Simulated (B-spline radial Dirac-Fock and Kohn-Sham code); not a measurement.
# Binding energies of Fr³⁹⁺

System: francium as Fr³⁹⁺, [Kr] 4d10 4f2; nuclear rms radius 5.6951 fm (A = 223).

The computed values come from a radial finite-basis atomic code: relaxed Dirac-Fock hole states (ΔSCF) with Breit and QED corrections and a finite nucleus. The model has no electron correlation. Energies are counted from the vacuum level.

All terms are in eV, carry their sign (relaxation lowers the binding energy) and add up to the binding energy; ⟨r⟩ is the mean radius of the orbital in the initial state.

```csv
subshell,−ε (Koopmans),relaxation,Gaunt,retardation,QED,binding energy,⟨r⟩ (bohr)
K,103441.2,-73.73,-438.05,41.91,-210.15,102761.2,0.015
L1,20394.8,-34.21,-52.66,4.08,-33.55,20278.4,0.061
L2,19659.1,-39.54,-88.79,8.98,-1.79,19538.0,0.050
L3,16747.2,-34.56,-58.29,13.37,-4.11,16663.6,0.060
M1,6300.2,-11.53,-10.80,0.83,-7.99,6270.7,0.159
M2,5970.5,-12.68,-17.96,1.54,-0.66,5940.7,0.150
M3,5293.8,-10.80,-11.59,2.75,-1.11,5273.0,0.166
M4,4769.9,-13.38,-8.13,0.75,0.56,4749.7,0.144
M5,4630.3,-12.68,-5.82,0.82,0.20,?,0.149
N1,2620.6,-2.13,-3.17,0.30,-2.37,2613.3,0.332
N2,2471.9,-2.26,-5.11,0.48,-0.18,2464.8,0.329
N3,2271.8,-1.84,-3.25,0.84,-0.33,2267.2,0.356
N4,2031.9,-2.06,-2.13,0.25,0.15,2028.1,0.347
N5,1991.9,-1.89,-1.47,0.28,0.05,1988.9,0.355
"N6,7",1714.0,-2.29,-0.27,0.07,0.12,1711.6,0.331
```

Q: Which binding energy belongs in the row of M5?

A: 4612.8 eV, the sum of the terms in that row (to rounding).

For the deepest level, K (1s), the Breit terms make up -0.385 % of the binding energy, QED -0.205 % and orbital relaxation -0.072 %.

Spin-orbit splittings: 2p 2874.4 eV, 3p 667.7 eV, 3d 136.9 eV, 4p 197.6 eV, 4d 39.25 eV.

Going to the tabulated ground configuration of the next ion removes an electron from N6,7 (4f), computed at 1711.6 eV. NIST lists 1740 ± 90 eV as the ionisation energy of this species (theoretical), +28.39 eV from the computed value, within the stated uncertainty.
